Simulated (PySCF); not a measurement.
Isomers of C7H12O, from PBE0-D3(BJ)/def2-SVP geometry optimisation, gas phase (PySCF 2.14.0). One conformer each, no zero-point energy, no frequencies.

Question: Which isomer lies lowest at this level?
A. `[CH2:1]=[C:2]1[CH2:3][CH2:4][C@@:5]1([CH3:6])[O:7][CH3:8]` with C4–C5–O7–C8 162°, C1–C2–C3–C4 -155°, C2–C3–C4–C5 -16°, C3–C4–C5–C6 137°, C1–C2–C5–C4 155°: A = 2549, B = 1902, C = 1699 MHz, dipole 0.88 D
B. `[CH3:1][O:2][C@@H:3]1[CH2:4][C@@H:5]2[CH2:6][CH2:7][C@H:8]12` with C1–O2–C3–C4 176°: A = 3993, B = 1653, C = 1391 MHz, dipole 1.17 D
C. `[CH2:1]=[C:2]([CH3:3])/[C:4]([CH3:5])=[CH:6]/[O:7][CH3:8]` with C1–C2–C4–C5 -1°, C4–C6–O7–C8 179°: A = 3721, B = 1182, C = 912.6 MHz, dipole 2.19 D

Answer: C. That is `C/C(=C\OC)C(C)=C`, 7.2 kcal/mol below the next.

```json
{"SMILES": "C=C(C)/C(C)=C/OC", "mapped SMILES": "[CH2:1]=[C:2]([CH3:3])/[C:4]([CH3:5])=[CH:6]/[O:7][CH3:8]", "E (Eh)": "-348.49196", "relative (kcal/mol)": "0.0", "relative (kJ/mol)": "0.0", "dipole (D)": "2.19"}
{"SMILES": "C=C1CC[C@@]1(C)OC", "mapped SMILES": "[CH2:1]=[C:2]1[CH2:3][CH2:4][C@@:5]1([CH3:6])[O:7][CH3:8]", "E (Eh)": "-348.48045", "relative (kcal/mol)": "7.2", "relative (kJ/mol)": "30.2", "dipole (D)": "0.88"}
{"SMILES": "CO[C@@H]1C[C@@H]2CC[C@@H]21", "mapped SMILES": "[CH3:1][O:2][C@@H:3]1[CH2:4][C@@H:5]2[CH2:6][CH2:7][C@H:8]12", "E (Eh)": "-348.47880", "relative (kcal/mol)": "8.3", "relative (kJ/mol)": "34.6", "dipole (D)": "1.17"}
```

As drawn, the lowest has a C=C bond outside aromatic rings, which the highest lacks; the highest has a four-membered ring, which the lowest lacks.

Run times: 3 timed runs behind this (PBE0-D3(BJ)/def2-SVP geometry optimisation; inputs of 20 atoms) took 70 s to 4.7 min of wall time each, on one thread of Arm Neoverse V1 (where recorded). Some hosts were shared with other jobs, which can slow a run.
